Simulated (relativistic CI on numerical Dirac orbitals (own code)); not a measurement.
## Energy levels of Hs LXXXIV

Computed by Dirac-Coulomb-Breit CI, separate exchange-only KLI orbitals for each configuration, a model potential for QED, unscaled Slater integrals (own radial code, finite nucleus).

Configuration list (outside the closed core [Ne]): 3s²3p⁶3d⁷, 3s²3p⁵3d⁸, 3s²3p⁴3d⁹, 3s3p⁶3d⁸, 3p⁶3d⁹, 3s3p⁵3d⁹, 3s²3p⁶3d⁶4s, 3s²3p⁶3d⁶4p, 3s²3p⁴3d⁸4s, 3s²3p⁶3d⁶4d, 3s²3p⁵3d⁷4s, 3s²3p⁶3d⁶4f, 3s²3p⁴3d⁸4p, 3s²3p⁶3d⁵4s², 3s²3p⁵3d⁷4p, 3s²3p⁶3d⁶5s. Levels of other configurations are missing.

The lowest level is 3s²3p⁶3d⁷ ⁴F9/2, with 51 % of that term; Hund's rules for 3s²3p⁶3d⁷ give ⁴F with J = 9/2, in agreement.

```
No.  Configuration  Term     J   E (eV)    %  Landé g           jj configuration (%)
  1      3s²3p⁶3d⁷    ⁴F   9/2     0.00   51    1.182                  3d5/2^3 (100)
  2      3s²3p⁶3d⁷    ²P   3/2    23.10   49    1.180                  3d5/2^3 (100)
  3      3s²3p⁶3d⁷    ²D   5/2    36.90   54    1.182                  3d5/2^3 (100)
  4      3s²3p⁶3d⁷    ⁴F   7/2   407.14   79    1.142          3d3/2^3 3d5/2^4 (100)
  5      3s²3p⁶3d⁷    ⁴F   9/2   415.07   42    1.100          3d3/2^3 3d5/2^4 (100)
  6      3s²3p⁶3d⁷    ⁴P   3/2   424.97   38    1.037          3d3/2^3 3d5/2^4 (100)
  7      3s²3p⁶3d⁷    ²H  11/2   427.41  100    1.063          3d3/2^3 3d5/2^4 (100)
  8      3s²3p⁶3d⁷    ⁴P   5/2   428.91   51    1.341          3d3/2^3 3d5/2^4 (100)
  9      3s²3p⁶3d⁷    ²P   1/2   429.56   52    1.598          3d3/2^3 3d5/2^4 (100)
 10      3s²3p⁶3d⁷    ²F   7/2   443.05   65    1.037          3d3/2^3 3d5/2^4 (100)
 11      3s²3p⁶3d⁷    ²F   5/2   448.98   56    1.022          3d3/2^3 3d5/2^4 (100)
 12      3s²3p⁶3d⁷    ²D   3/2   481.83   89    0.804          3d3/2^3 3d5/2^4 (100)
 13      3s²3p⁶3d⁷    ⁴F   5/2   824.57   71    1.057          3d3/2^2 3d5/2^5 (100)
 14      3s²3p⁶3d⁷    ⁴P   3/2   832.98   37    1.117          3d3/2^2 3d5/2^5 (100)
 15      3s²3p⁶3d⁷    ²H   9/2   836.14   54    0.989          3d3/2^2 3d5/2^5 (100)
 16      3s²3p⁶3d⁷    ²G   7/2   840.48   49    1.007          3d3/2^2 3d5/2^5 (100)
 17      3s²3p⁶3d⁷    ⁴P   1/2   841.52   52    1.689          3d3/2^2 3d5/2^5 (100)
 18      3s²3p⁶3d⁷    ²D   5/2   884.67   62    1.149          3d3/2^2 3d5/2^5 (100)
 19     3p⁵3d⁸(3F)   ⁴G°  11/2   980.82   84    1.216          3p3/2^3 3d5/2^4 (100)
 20     3p⁵3d⁸(1D)   ²D°   5/2  1001.10   55    1.187          3p3/2^3 3d5/2^4 (100)
 21     3p⁵3d⁸(1D)   ²F°   7/2  1003.38   52    1.213          3p3/2^3 3d5/2^4 (100)
 22     3p⁵3d⁸(3F)   ⁴F°   9/2  1011.00   56    1.197          3p3/2^3 3d5/2^4 (100)
 23     3p⁵3d⁸(1D)   ²P°   1/2  1033.26   57    1.097          3p3/2^3 3d5/2^4 (100)
 24     3p⁵3d⁸(3F)   ²F°   7/2  1055.29   45    1.205          3p3/2^3 3d5/2^4 (100)
 25     3p⁵3d⁸(1S)   ²P°   3/2  1058.85   61    1.252          3p3/2^3 3d5/2^4 (100)
 26     3p⁵3d⁸(3F)   ²D°   5/2  1060.18   58    1.151          3p3/2^3 3d5/2^4 (100)
 27     3p⁵3d⁸(1S)   ²P°   3/2  1076.27   46    1.251           3p3/2^3 3d5/2^4 (99)
 28      3s²3p⁶3d⁷    ²D   3/2  1253.21   48    0.786            3d3/2 3d5/2^6 (100)
 29     3p⁵3d⁸(3F)   ⁴G°   9/2  1399.21   63    1.142  3p3/2^3 3d3/2^3 3d5/2^5 (100)
 30     3p⁵3d⁸(3F)   ⁴F°   7/2  1408.55   33    1.199  3p3/2^3 3d3/2^3 3d5/2^5 (100)
```

Energies count from the lowest computed level; ° marks odd parity. Percentages are summed over parent terms; the parents shown are those of the largest component, closed shells are left out there. Filled j subshells are mostly left out of the jj labels.

The mean weight of the leading LS term, summed over parents, in these 30 levels is 57 %, and that of the leading jj configuration (from the same eigenvectors) 100 %, so jj coupling describes them better and the LS labels are nominal.

At this charge energies of transitions that change n are usually good to better than 1 %, and those within a shell (Δn = 0) to a few per cent.

LS names give the leading component of a level, which can be under half, so a name can repeat, a term be missing and a line seem to break the LS rules.

Cost: the calculation behind this took 1.8 s on one thread (processor not recorded).
